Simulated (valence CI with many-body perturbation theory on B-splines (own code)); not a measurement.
Mt CIV: electric-dipole lines

Calculated by relativistic CI+MBPT: four valence electrons over a frozen Dirac-Fock core [He], radial functions for each j: 11 s, 11 p, 10 d, 8 f, 5 g, 2 h, with the one-electron correlation potential Σ1, the two-electron term Σ2, the three-electron term Σ3, Breit, model QED; selected CI, second order for the rest, scaled by the run's own slope (own B-spline code, finite nucleus).

No measured spectrum was set against this ion. As an estimate, large intervals hold to a few tenths of a per cent, small ones and those within an open d or f shell to about a per cent. Among the levels kept, up to 1400 cm⁻¹ of a level comes from second order outside the variational space, and about a tenth of that is noise between levels of different J, which matters for small intervals.

Lines 51 to 100 of 600 in falling wavelength, among levels below 41829 eV, chosen from the strongest by gf and those to the six lowest levels. Wavelengths and rates use the calculated energies. Electric multipoles are in the length gauge with retardation, E1 and E2 with the static RPA response of the core. Weak lines are less certain than strong ones. Lines between different terms over intervals too small for the method are left out, as are lines whose strength nearly cancels. Where a level lies close to another of its J and parity, the split of strength between their lines is uncertain. The highest levels of a list are the least certain.

Levels are named by their leading jj configuration (3d3/2^4 stands for four electrons in 3d with j = 3/2), which in mixed levels can hold well under half, so a name can repeat and another be missing. Letters in brackets count levels of one name in rising energy.

```
λ vac (nm)                           Upper                           Lower   A (s⁻¹)  log gf  Branch %
     1.800          (2s^2 2p3/2 3d5/2) J=1          (2s^2 2p3/2 3p3/2) J=0  3.48e+11   -1.29       0.0
     1.794          (2s^2 2p3/2 3d5/2) J=2          (2s^2 2p3/2 3p3/2) J=2  4.42e+11   -0.97       0.0
     1.794             (2s^2 2p1/2 5s) J=1          (2s^2 2p3/2 3p3/2) J=0  2.78e+11   -1.40       0.0
     1.783       (2p1/2^2 2p3/2 3p1/2) J=2      (2s 2p1/2 2p3/2 3p1/2) J=3  1.74e+11   -1.38       0.0
     1.770          (2s 2p1/2^2 2p3/2) J=1          (2s^2 2p1/2 2p3/2) J=2  1.16e+11   -1.79       0.0
     1.759          (2s 2p1/2^2 3d5/2) J=3          (2s 2p1/2^2 3p3/2) J=2  1.24e+12   -0.40       0.0
     1.749          (2p1/2^2 2p3/2 3s) J=2         (2s 2p1/2 2p3/2 3s) J=3  1.26e+11   -1.54       0.0
     1.745          (2s 2p1/2^2 2p3/2) J=1          (2s^2 2p1/2 2p3/2) J=1  2.41e+10   -2.48       0.0
     1.740          (2s^2 2p3/2 3d5/2) J=3          (2s^2 2p3/2 3p3/2) J=2  1.10e+12   -0.46       0.0
     1.740          (2s 2p1/2^2 3d5/2) J=2          (2s 2p1/2^2 3p3/2) J=1  1.23e+12   -0.56       0.0
     1.736          (2s^2 2p1/2 3d5/2) J=2          (2s^2 2p1/2 3p3/2) J=1  1.26e+12   -0.55       0.0
     1.728          (2s^2 2p1/2 3d5/2) J=3          (2s^2 2p1/2 3p3/2) J=2  1.36e+12   -0.37       0.0
     1.728          (2s^2 2p1/2 3d5/2) J=2          (2s^2 2p1/2 3p3/2) J=2  1.55e+11   -1.46       0.0
     1.710          (2s^2 2p3/2 3d5/2) J=4          (2s^2 2p3/2 3p3/2) J=3  1.42e+12   -0.25       8.2
     1.701          (2s 2p1/2^2 3d5/2) J=2          (2s 2p1/2^2 3p3/2) J=2  1.49e+11   -1.49       0.0
     1.668          (2s^2 2p3/2 3d5/2) J=2          (2s^2 2p3/2 3p3/2) J=1  9.62e+11   -0.70       0.0
     1.616          (2s^2 2p3/2 3d5/2) J=3          (2s^2 2p3/2 3p3/2) J=3  3.24e+11   -1.05       0.0
     1.614           (2p1/2^2 2p3/2^2) J=2          (2s 2p1/2 2p3/2^2) J=3  2.07e+11   -1.39       0.0
     1.568          (2s^2 2p3/2 3d5/2) J=1          (2s^2 2p3/2 3p3/2) J=1  4.53e+11   -1.30       0.0
     1.563             (2s^2 2p1/2 5s) J=1          (2s^2 2p3/2 3p3/2) J=1  3.89e+11   -1.37       0.0
     1.025          (2s^2 2p1/2 4d3/2) J=1          (2s^2 2p1/2 4p1/2) J=0  1.41e+13   -0.18       0.3
     1.011          (2s 2p1/2^2 4d3/2) J=1          (2s 2p1/2^2 4p1/2) J=1  7.43e+12   -0.47       0.8
     1.010          (2s 2p1/2^2 4d3/2) J=2          (2s 2p1/2^2 4p1/2) J=1  2.20e+13    0.23       2.2
     1.009          (2s 2p1/2^2 4d3/2) J=1          (2s 2p1/2^2 4p1/2) J=0  1.48e+13   -0.17       1.5
     1.007          (2s^2 2p1/2 4d3/2) J=2          (2s^2 2p1/2 4p1/2) J=1  2.22e+13    0.23       2.4
     1.005          (2s 2p1/2^2 4p3/2) J=1             (2s 2p1/2^2 4s) J=0  1.67e+13   -0.12       1.4
    0.9974          (2s^2 2p1/2 4d3/2) J=1          (2s^2 2p1/2 4p1/2) J=1  7.74e+12   -0.46       0.2
    0.9935          (2s^2 2p1/2 4p3/2) J=1             (2s^2 2p1/2 4s) J=1  8.72e+12   -0.41       4.0
    0.9920          (2s^2 2p1/2 4p3/2) J=2             (2s^2 2p1/2 4s) J=1  2.60e+13    0.28      11.7
    0.9914          (2s^2 2p1/2 4p3/2) J=1             (2s^2 2p1/2 4s) J=0  1.75e+13   -0.11       8.1
    0.9911          (2s 2p1/2^2 4p3/2) J=2             (2s 2p1/2^2 4s) J=1  2.58e+13    0.28      11.3
    0.9864          (2s 2p1/2^2 4p3/2) J=1             (2s 2p1/2^2 4s) J=1  8.73e+12   -0.42       0.7
    0.4364  (2s 2p1/2 2p3/2 3p3/2) J=2 [a]     (2s 2p1/2 2p3/2 3s) J=1 [c]  1.81e+12   -1.59       0.2
    0.4329  (2s 2p1/2 2p3/2 3d3/2) J=2 [a]  (2s 2p1/2 2p3/2 3p1/2) J=2 [b]  3.35e+12   -1.33       0.1
    0.4326  (2s 2p1/2 2p3/2 3p3/2) J=2 [b]     (2s 2p1/2 2p3/2 3s) J=1 [c]  2.01e+12   -1.55       0.2
    0.4321  (2s 2p1/2 2p3/2 3d3/2) J=3 [b]  (2s 2p1/2 2p3/2 3p1/2) J=2 [c]  1.39e+12   -1.57       0.0
    0.4318  (2s 2p1/2 2p3/2 3p3/2) J=0 [a]     (2s 2p1/2 2p3/2 3s) J=1 [c]  8.63e+12   -1.62       0.6
    0.4317  (2s 2p1/2 2p3/2 3d3/2) J=3 [a]  (2s 2p1/2 2p3/2 3p1/2) J=2 [b]  1.90e+12   -1.43       0.1
    0.4303  (2s 2p1/2 2p3/2 3d3/2) J=2 [b]  (2s 2p1/2 2p3/2 3p1/2) J=2 [c]  3.18e+12   -1.36       0.0
    0.4293  (2s 2p1/2 2p3/2 3p3/2) J=3 [b]     (2s 2p1/2 2p3/2 3s) J=2 [c]  7.35e+12   -0.85       0.8
    0.4287          (2s^2 2p1/2 5p1/2) J=1          (2s^2 2p1/2 4d3/2) J=1  1.48e+13   -0.91       2.6
    0.4280  (2s 2p1/2 2p3/2 3p3/2) J=1 [b]     (2s 2p1/2 2p3/2 3s) J=2 [c]  1.04e+13   -1.07       0.6
    0.4275  (2s 2p1/2 2p3/2 3d3/2) J=1 [b]  (2s 2p1/2 2p3/2 3p1/2) J=2 [c]  3.53e+12   -1.54       0.0
    0.4273  (2s 2p1/2 2p3/2 3d3/2) J=1 [c]  (2s 2p1/2 2p3/2 3p1/2) J=1 [c]  1.10e+13   -1.04       0.2
    0.4270          (2s^2 2p1/2 5p1/2) J=1          (2s^2 2p1/2 4d3/2) J=2  7.22e+13   -0.23      12.8
    0.4265          (2s^2 2p1/2 5p1/2) J=0          (2s^2 2p1/2 4d3/2) J=1  8.54e+13   -0.63      14.0
    0.4259  (2s 2p1/2 2p3/2 3d3/2) J=3 [b]  (2s 2p1/2 2p3/2 3p1/2) J=2 [b]  3.54e+13   -0.17       0.4
    0.4257          (2s^2 2p1/2 3d3/2) J=1          (2s^2 2p1/2 3p1/2) J=0  4.45e+13   -0.44       0.4
    0.4257          (2s^2 2p3/2 3d5/2) J=1          (2s^2 2p1/2 4p3/2) J=2  6.31e+13   -0.29       1.3
    0.4254  (2s 2p1/2 2p3/2 3p3/2) J=1 [b]         (2s 2p1/2 2p3/2 3s) J=0  3.88e+12   -1.50       0.2
```

Cost: the run behind this took 1.7 min of wall time on one thread of Arm Neoverse V1. The host was shared with other jobs.
